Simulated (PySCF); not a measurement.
## Mayer bond orders and bond lengths

Species: C5H10N2Si.
Atom-mapped SMILES: `[NH2:1][CH2:2][c:3]1[cH:4][cH:5][n:6]([SiH3:7])[cH:8]1` (hydrogens: H9, H10 on N1; H11, H12 on C2; H13 on C4; H14 on C5; H15, H16, H17 on Si7; H18 on C8)

Structure used (GFN2-xTB), in Å, numbered top down from 1:
```
atom  x, y, z in Å
N1    -3.0397    0.5423   -0.6599
C2    -2.2455   -0.1261    0.3695
C3    -0.8063   -0.3131   -0.0062
C4    -0.2732   -1.3731   -0.7900
C5     1.0524   -1.1205   -0.9564
N6     1.3814    0.0491   -0.3232
Si7    2.9881    0.7262   -0.2134
C8     0.2335    0.5322    0.2510
H9    -2.6431    1.4569   -0.8544
H10   -2.9951    0.0070   -1.5219
H11   -2.3188    0.4749    1.2801
H12   -2.7106   -1.0981    0.5570
H13   -0.8199   -2.2145   -1.1703
H14    1.8011   -1.6804   -1.4820
H15    2.8082    2.0632    0.3427
H16    3.7952   -0.1255    0.6619
H17    3.5348    0.7572   -1.5696
H18    0.2488    1.4486    0.8084
```

Bond orders from the PBE0/pcSseg-1 density (PySCF). Geometry: GFN2-xTB, one conformer, isolated molecule. GFN2-xTB frequencies show an imaginary mode (31i cm⁻¹), so this geometry is no minimum at that level.

Q: How far do the computed orders between heavy atoms stray from the drawn ones?

A: The largest departure is 0.411, at N6–C8 (drawn aromatic, 1.089), counting aromatic bonds as 1.5. Drawn single, order below 0.88: N6–Si7 (0.837). The bonds drawn aromatic range from 1.09 to 1.55.

Q: Give the Mayer order of every bond, beside its length.

A: 
| bond | drawn as | length (Å) | Mayer order |
| --- | --- | --- | --- |
| N1–C2 | single | 1.462 | 1.047 |
| C2–C3 | single | 1.499 | 1.016 |
| C3–C4 | aromatic | 1.422 | 1.325 |
| C4–C5 | aromatic | 1.360 | 1.554 |
| C5–N6 | aromatic | 1.370 | 1.124 |
| N6–Si7 | single | 1.747 | 0.837 |
| N6–C8 | aromatic | 1.371 | 1.089 |
| C8–C3 | aromatic | 1.364 | 1.531 |
| N1–H9 | single | 1.016 | 0.960 |
| N1–H10 | single | 1.016 | 0.960 |
| C2–H11 | single | 1.094 | 0.950 |
| C2–H12 | single | 1.094 | 0.946 |
| C4–H13 | single | 1.073 | 0.999 |
| C5–H14 | single | 1.072 | 0.967 |
| Si7–H15 | single | 1.459 | 0.947 |
| Si7–H16 | single | 1.464 | 0.932 |
| Si7–H17 | single | 1.463 | 0.939 |
| C8–H18 | single | 1.073 | 0.983 |

Bonds between the same two heavy elements. C–N: lowest N1–C2 (1.047, 1.462 Å), highest C5–N6 (1.124, 1.370 Å). C–C: lowest C2–C3 (1.016, 1.499 Å), highest C4–C5 (1.554, 1.360 Å).

Q: Sum the orders of all bonds at each heavy atom with more than one neighbour and set the sums beside the valence in the SMILES.

A: N1 2.967 (drawn 3), C2 3.959 (drawn 4), C3 3.872 (drawn 4), C4 3.878 (drawn 4), C5 3.645 (drawn 4), N6 3.050 (drawn 3), Si7 3.655 (drawn 4), C8 3.603 (drawn 4). Orders between atoms that aren't bonded are not in these sums.

Mayer orders depend on the basis set.

The run behind these numbers computed NMR shieldings as well. The run took 28 s of wall time on Arm Neoverse V2, one thread, on a shared host, and the process peaked at 0.85 GiB of memory.
